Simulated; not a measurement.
A set of 12 reactions (hydrolysis), with CCSD(T)/CBS values in kJ/mol:

```
                                                              reaction      ΔE
            `[CH3][SnH]([OH])[Br]` + H₂O → `[OH][SnH]([OH])[Br]` + CH₄   -34.0
                       `[CH3][AlH][Br]` + H₂O → `[CH3][AlH][OH]` + HBr    32.9
                          `[F][GaH][Cl]` + H₂O → `[OH][GaH][Cl]` + H–F    18.8
                                      `ClB1CC1` + H₂O → `OB1CC1` + HCl   -35.2
           `O[SiH2][Si](F)(Cl)Cl` + H₂O → `O[SiH2][Si](O)(Cl)Cl` + H–F    31.0
                           `C[SiH](F)CCl` + H₂O → `O[SiH](F)CCl` + CH₄  -109.3
                      `CO[SiH2][GeH3]` + H₂O → `O[SiH2][GeH3]` + CH₃OH     6.2
                          `CB[Si](F)(F)F` + H₂O → `CBO` + `F[SiH](F)F`  -165.2
           `C=C[SiH](F)S[SiH2]Cl` + H₂O → `O[SiH](F)S[SiH2]Cl` + `C=C`   -98.2
                 `O[SiH](F)N[SiH2]F` + H₂O → `O[SiH2]N[SiH](O)F` + H–F    44.1
`[CH3][Ge]([F])([SiH3])[Cl]` + H₂O → `[CH3][Ge]([OH])([F])[Cl]` + SiH₄   -31.3
                          `[CH3][Sn][SH]` + H₂O → `[OH][Sn][SH]` + CH₄   -91.2
```

Calculated with an electronic-structure code (gas phase, PBE0-D4/def2-TZVP geometries, no zero-point term in ΔE). CCSD(T)/CBS is the MP2 limit (def2-TZVPP, def2-QZVPP) plus CCSD(T) − MP2 in def2-TZVPP, frozen cores. This one scheme is used for every species. Functionals use def2-TZVPP. def2 core potentials past Kr. For Br, Ga, Ge, Sn outer-core shells are correlated without core-valence functions, which leaves a few kJ/mol of doubt a bond. Scalar relativity is left out up to krypton. One conformer a species, not always the lowest.

Give the mean, mean absolute and largest difference (level minus CCSD(T)/CBS, kJ/mol) for: PBE-D4, r2SCAN-D4, ωB97M-V, B2PLYP, r2SCAN, PBE0, HF/def2-TZVPP, SCS-MP2/def2-TZVPP, CCSD/def2-TZVPP, CCSD(T)/def2-TZVPP, MP2/def2-QZVPP, SCS-MP2/def2-QZVPP, MP2/CBS(def2), CCSD/CBS(def2). (An estimate is asked.)

The program gave:
| level | mean | mean absolute | largest |
| --- | --- | --- | --- |
| PBE-D4 | 1.3 | 4.8 | 11.6 |
| r2SCAN-D4 | -3.2 | 4.5 | -10.5 |
| ωB97M-V | -2.7 | 3.8 | -6.0 |
| B2PLYP | -5.7 | 7.1 | -10.8 |
| r2SCAN | -3.8 | 5.4 | -11.1 |
| PBE0 | 0.0 | 2.4 | -6.6 |
| HF/def2-TZVPP | -8.0 | 12.5 | -26.9 |
| SCS-MP2/def2-TZVPP | -4.8 | 5.1 | -15.8 |
| CCSD/def2-TZVPP | -2.8 | 3.9 | -10.1 |
| CCSD(T)/def2-TZVPP | -2.5 | 3.1 | -8.7 |
| MP2/def2-QZVPP | -1.5 | 2.3 | -7.8 |
| SCS-MP2/def2-QZVPP | -3.4 | 3.9 | -11.4 |
| MP2/CBS(def2) | -0.4 | 2.4 | -5.5 |
| CCSD/CBS(def2) | -0.4 | 1.3 | -3.7 |

The largest T1 diagnostic in the set is 0.017, for `[OH][Sn][SH]` (customary mark 0.02).

CCSD(T)/CBS is a level of theory with its own doubt, and the functionals carry their triple-zeta basis error, so these figures describe this set and don't rank the functionals.

Wall times of runs on species here (2 to 13 atoms): PBE-D4/def2-TZVPP single point (33 runs), 0.2 to 15 s each on 2 to 4 threads, plus one NVIDIA H100 GPU for 6 of the runs; B97M-V/def2-TZVPP single point (28 runs), 0.45 to 17 s each on 2 to 4 threads, plus one NVIDIA H100 GPU for 2 of the runs; MP2/def2-QZVPP single point (24 runs), 3 to 38 s each on 2 to 4 threads, plus one NVIDIA H100 GPU for 8 of the runs; PBE0-D4/def2-TZVP vibrational analysis (27 runs), 0.8 s to 3.4 min each on 2 to 4 threads, plus one NVIDIA H100 GPU for 3 of the runs. They ran on various AMD EPYC, Arm Neoverse and Intel Xeon processors (where recorded). Some hosts and some GPUs were shared with other jobs. The program was a development build.
